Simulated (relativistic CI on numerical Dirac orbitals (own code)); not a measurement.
# Energy levels of No⁷⁴⁺

Computed by Dirac-Coulomb-Breit CI, separate exchange-only KLI orbitals for each configuration, model QED, unscaled Slater integrals (own radial code, finite nucleus).

Configurations in the expansion (outside the closed core [Ne]): 3s2 3p6 3d10, 3s2 3p6 3d9 4s, 3s2 3p6 3d9 4p, 3s2 3p6 3d9 4d, 3s2 3p5 3d10 4s, 3s2 3p6 3d9 4f, 3s2 3p6 3d8 4s2, 3s2 3p5 3d10 4p, 3s2 3p6 3d8 4s 4p, 3s2 3p5 3d10 4d, 3s2 3p6 3d9 5s, 3s2 3p6 3d8 4s 4d, 3s2 3p6 3d8 4p2, 3s2 3p5 3d10 4f, 3s2 3p5 3d9 4s2, 3s 3p6 3d10 4s. Levels of other configurations are missing.

```tsv
No.	Configuration	Term	J	E (Ry)	%	Next component (%)	jj configuration (%)
41	3s2 3p6 3d9 4f	3G°	4	346.022	51	27 1G°	3d5/2^5 4f5/2 (100)
42	3s2 3p6 3d9 4f	3H°	6	347.792	100		3d5/2^5 4f7/2 (100)
43	3s2 3p6 3d9 4f	1D°	2	347.994	54	29 3P°	3d5/2^5 4f7/2 (99)
44	3s2 3p6 3d9 4f	3F°	4	348.534	65	32 1G°	3d5/2^5 4f7/2 (100)
45	3s2 3p6 3d9 4f	3G°	5	348.712	83	16 1H°	3d5/2^5 4f7/2 (100)
46	3s2 3p6 3d9 4f	1F°	3	348.794	47	45 3D°	3d5/2^5 4f7/2 (99)
47	3s2 3p6 3d9 4d	3P	1	349.687	51	29 3S	3d3/2^3 3d5/2^6 4d5/2 (100)
48	3s2 3p6 3d9 4d	3G	4	349.990	49	40 1G	3d3/2^3 3d5/2^6 4d5/2 (100)
49	3s2 3p6 3d9 4d	3D	2	350.240	50	24 3P	3d3/2^3 3d5/2^6 4d5/2 (100)
50	3s2 3p6 3d9 4d	3F	3	350.444	50	25 1F	3d3/2^3 3d5/2^6 4d5/2 (100)
51	3s2 3p6 3d9 4f	1P°	1	351.163	45	35 3D°	3d5/2^5 4f7/2 (94)
52	3s2 3p6 3d9 4f	3H°	4	367.906	84	13 1G°	3d3/2^3 3d5/2^6 4f5/2 (100)
53	3s2 3p5 3d10 4p	3D	3	367.985	100		3p3/2^3 4p3/2 (100)
54	3s2 3p5 3d10 4p	1P	1	368.005	56	37 3S	3p3/2^3 4p3/2 (100)
55	3s2 3p6 3d9 4f	3F°	2	368.231	52	37 1D°	3d3/2^3 3d5/2^6 4f5/2 (99)
56	3s2 3p5 3d10 4p	3P	2	368.593	67	33 1D	3p3/2^3 4p3/2 (100)
57	3s2 3p6 3d9 4f	3G°	3	368.824	70	25 1F°	3d3/2^3 3d5/2^6 4f5/2 (100)
58	3s2 3p6 3d9 4f	3P°	2	370.389	49	38 3D°	3d3/2^3 3d5/2^6 4f7/2 (99)
59	3s2 3p6 3d9 4f	3H°	5	370.718	47	40 1H°	3d3/2^3 3d5/2^6 4f7/2 (100)
60	3s2 3p6 3d9 4f	1P°	1	370.742	55	31 3D°	3d3/2^3 3d5/2^6 4f5/2 (98)
61	3s2 3p6 3d9 4f	3F°	3	371.125	42	37 3D°	3d3/2^3 3d5/2^6 4f7/2 (100)
62	3s2 3p5 3d10 4p	1S	0	371.137	63	35 3P	3p3/2^3 4p3/2 (98)
63	3s2 3p6 3d9 4f	3G°	4	371.273	46	28 1G°	3d3/2^3 3d5/2^6 4f7/2 (100)
64	3s2 3p5 3d10 4d	3P°	0	385.434	100		3p3/2^3 4d3/2 (100)
65	3s2 3p5 3d10 4d	3P°	1	385.907	57	38 3D°	3p3/2^3 4d3/2 (100)
66	3s2 3p5 3d10 4d	3F°	3	385.922	53	40 1F°	3p3/2^3 4d3/2 (100)
67	3s2 3p5 3d10 4d	3D°	2	386.322	54	19 1D°	3p3/2^3 4d3/2 (100)
68	3s2 3p5 3d10 4d	3F°	4	394.097	100		3p3/2^3 4d5/2 (100)
69	3s2 3p5 3d10 4d	1D°	2	394.370	47	42 3P°	3p3/2^3 4d5/2 (100)
70	3s2 3p5 3d10 4d	1P°	1	394.373	62	26 3P°	3p3/2^3 4d5/2 (100)
71	3s2 3p5 3d10 4d	3D°	3	394.716	71	26 1F°	3p3/2^3 4d5/2 (100)
72	3s2 3p5 3d10 4f	3D	1	411.595	100		3p3/2^3 4f5/2 (100)
73	3s2 3p5 3d10 4f	3G	4	412.221	54	42 1G	3p3/2^3 4f5/2 (100)
74	3s2 3p5 3d10 4f	3D	2	412.363	57	41 3F	3p3/2^3 4f5/2 (95)
75	3s2 3p5 3d10 4f	3F	3	412.744	52	23 3G	3p3/2^3 4f5/2 (100)
76	3s2 3p5 3d10 4f	3G	5	414.556	100		3p3/2^3 4f7/2 (100)
77	3s2 3p5 3d10 4f	1F	3	415.070	45	40 3D	3p3/2^3 4f7/2 (100)
78	3s2 3p5 3d10 4f	3F	4	415.535	71	25 1G	3p3/2^3 4f7/2 (100)
79	3s2 3p5 3d10 4f	1D	2	415.871	65	21 3D	3p3/2^3 4f7/2 (95)
80	3s2 3p6 3d9 5s	3D	3	430.529	100		3d5/2^5 5s (100)
81	3s2 3p6 3d9 5s	1D	2	430.619	60	40 3D	3d5/2^5 5s (100)
82	3s2 3p5 3d10 4s	3P°	0	431.140	100		3p1/2 3p3/2^4 4s (100)
83	3s2 3p5 3d10 4s	3P°	1	431.313	66	34 1P°	3p1/2 3p3/2^4 4s (100)
84	3s2 3p5 3d10 4p	3D	1	443.871	74	22 1P	3p1/2 3p3/2^4 4p1/2 (100)
85	3s2 3p5 3d10 4p	3P	0	445.970	64	35 1S	3p1/2 3p3/2^4 4p1/2 (100)
```

Energies count from the lowest computed level; ° marks odd parity. Filled j subshells are mostly left out of the jj labels.

The mean weight of the leading LS term, summed over parents, in these 45 levels is 65 %, and that of the leading jj configuration (from the same eigenvectors) 99 %, so jj coupling describes them better and the LS labels are nominal.

At this charge energies of transitions that change n are usually good to better than 1 %, and those within a shell (Δn = 0) to a few per cent.

LS names give the leading component of a level, which can be under half, so a name can repeat, a term be missing and a line seem to break the LS rules.

Cost: the calculation behind this took 0.67 s of wall time on one thread (processor not recorded).
